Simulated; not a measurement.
Reactions of BFH₇NSi₂, SMILES `N[SiH]([SiH3])BF`.

Isolated molecules relaxed with PBE0-D4/def2-TZVP; ΔE leaves out vibrations. CBS: MP2 limit from def2 TZ/QZ plus the TZ coupled-cluster correction, frozen cores. This one scheme is used for every species. Double bonds are as drawn, so ΔE can hold a change between cis and trans. DFT in def2-TZVPP. Elements past krypton have def2 core potentials. For Ge, In, Sn outer-core shells are correlated without core-valence functions, which leaves a few kJ/mol of doubt a bond. Scalar relativity is left out up to krypton. One conformer a species, not always the lowest.

| reaction | PBE0-D4 (eV) | CCSD/CBS(def2) (eV) |
| --- | --- | --- |
| `N[SiH]([SiH3])BF` + H₂ → `FB[SiH2][SiH3]` + NH₃ | 0.10 | 0.10 |
| `N[SiH]([SiH3])BF` + `[SiH3][SiH2][O][SnH3]` → `FBO[SiH2][SiH3]` + `N[SiH]([SiH3])[SnH3]` | -1.84 | -1.77 |
| `N[SiH]([SiH3])BF` + HCl → `N[SiH](Cl)BF` + SiH₄ | -1.08 | -1.21 |
| `N[SiH]([SiH3])BF` + `C/N=[CH]\[GeH3]` → `[SiH3]/N=[CH]\[GeH3]` + `C[SiH](N)BF` | -0.72 | -0.91 |
| `N[SiH]([SiH3])BF` + CH₃SH → `CS[SiH](N)[SiH3]` + `BF` | -0.95 | -1.00 |
| `N[SiH]([SiH3])BF` → `B[SiH](F)[SiH2]N` | 0.27 | 0.16 |
| `N[SiH]([SiH3])BF` + `OCS` → `FBOCS` + `N[SiH2][SiH3]` | -1.81 | -1.90 |
| `N[SiH]([SiH3])BF` + `CC=N` → `C/C=N\[SiH3]` + `N[SiH2]BF` | -0.15 | -0.29 |
| `N[SiH]([SiH3])BF` + `C[O][GeH2][SH]` → `CO[SiH](N)[SiH3]` + `F[BH][GeH2][SH]` | -0.80 | -0.87 |
| `N[SiH]([SiH3])BF` + `[OH][In]([OH])[OH]` → `[OH][In]([OH])[O][SiH3]` + `N[SiH2]BF` | -0.79 | -1.06 |

(1) Give the CCSD(T)/CBS values in the same order. (An estimate is asked.)

Largest T1 diagnostic: 0.017, for `[OH][In]([OH])[OH]`.

Results:

(1) The program gave: 0.13, -1.76, -1.19, -0.88, -1.02, 0.19, -1.89, -0.27, -0.86, -1.01 eV.

Wall-clock times of runs on species here (2 to 14 atoms): PBE0-D4/def2-TZVPP single point (28 runs), 0.05 to 7.5 s each on 2 to 4 threads, plus one NVIDIA H100 GPU for 2 of the runs; PBE0-D4/def2-TZVP vibrational analysis (18 runs), 0.15 s to 5.4 min each on 2 to 4 threads. They ran on various AMD EPYC, Arm Neoverse and Intel Xeon processors (where recorded). Some hosts and some GPUs were shared, and the program was a development build.
